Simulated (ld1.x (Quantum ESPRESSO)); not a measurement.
**PBE PAW dataset for Lu, scalar-relativistic all-electron reference.**

ld1.x (Quantum ESPRESSO) 7.5 was run on this input:

```
&input
   title='Lu', zed=71., rel=1, dft='PBE', iswitch=3,
   config='[Xe] 4f14 5d1 6s2 6p0',
   nld=3, rlderiv=4.20, eminld=-2.0, emaxld=5.0, deld=0.02
 /
 &inputp
   pseudotype=3, lpaw=.true., tm=.true., lloc=-2, rcloc=1.95,
   nlcc=.false.,
   which_augfun='BESSEL', rmatch_augfun=1.55,
   file_pseudopw='Lu.UPF', file_wfcaegen='ae.wfc', file_wfcncgen='nc.wfc', file_beta='beta', file_chi='chi', file_wfcusgen='us.wfc'
 /
6
6S  1  0   2.00   0.00  2.50  2.90  0.0
6S  1  0   0.00   0.25  2.50  2.90  0.0
6P  2  1   0.00   0.00  3.60  3.85  0.0
6P  2  1   0.00   1.45  3.60  3.85  0.0
5D  3  2   1.00   0.00  1.85  2.50  0.0
5D  3  2   0.00   0.25  1.85  2.50  0.0
 &test
   configts(1)='5d1 6s2 6p0'
 /
```

Command:

```bash
ld1.x < Lu.in > Lu.out
```

Output (shortened: banner, matrices, multipoles, cross overlaps and the repeated all-electron block are left out):

```
[... start of the log left out ...]
      Wfc-us  6P rcutus= 3.809  Estimated cut-off energy=     9.14 Ry
      Wfc-us  5D rcutus= 2.490  Estimated cut-off energy=    18.23 Ry
      Wfc-us  5D rcutus= 2.490  Estimated cut-off energy=    19.61 Ry

     Required augmentation: BESSEL   radius:    1.550000
     Suggested rho cutoff for augmentation:  40.38 Ry

     Estimated PAW energy = -601.535642 Ryd

     ------------------- End of pseudopotential generation -------------------

     Computing logarithmic derivative in   4.18326

       Warning: n=1, l=0 expected 0 nodes, found 1
       Setting wfc to zero for this iteration
       (This warning will only be printed once per wavefunction)

       Zero norm: self consistency problem; state:  2 (l=  0, j=0.0)
       Zero norm: self consistency problem; state:  2 (l=  0, j=0.0)

       Warning: n=3, l=2 expected 0 nodes, found 1
       Setting wfc to zero for this iteration
       (This warning will only be printed once per wavefunction)

       Zero norm: self consistency problem; state:  1 (l=  2, j=0.0)
       Zero norm: self consistency problem; state:  2 (l=  0, j=0.0)
       Zero norm: self consistency problem; state:  2 (l=  0, j=0.0)

 %%%%%%%%%%%%%%%%%%%%%%%%%%%%%%%%%%%%%%%%%%%%%%%%%%%%%%%%%%%%%%%%%%%%%%%%%%%%%%
     Error in routine new_paw_hamiltonian (1):
     negative rho
 %%%%%%%%%%%%%%%%%%%%%%%%%%%%%%%%%%%%%%%%%%%%%%%%%%%%%%%%%%%%%%%%%%%%%%%%%%%%%%

     stopping ...
```

The run stopped because the pseudo-density turned negative during the self-consistent test, most likely because a state had been found with a wrong node count and its wave set to zero before.

The run took about 0.59 s on one core of a shared server CPU.
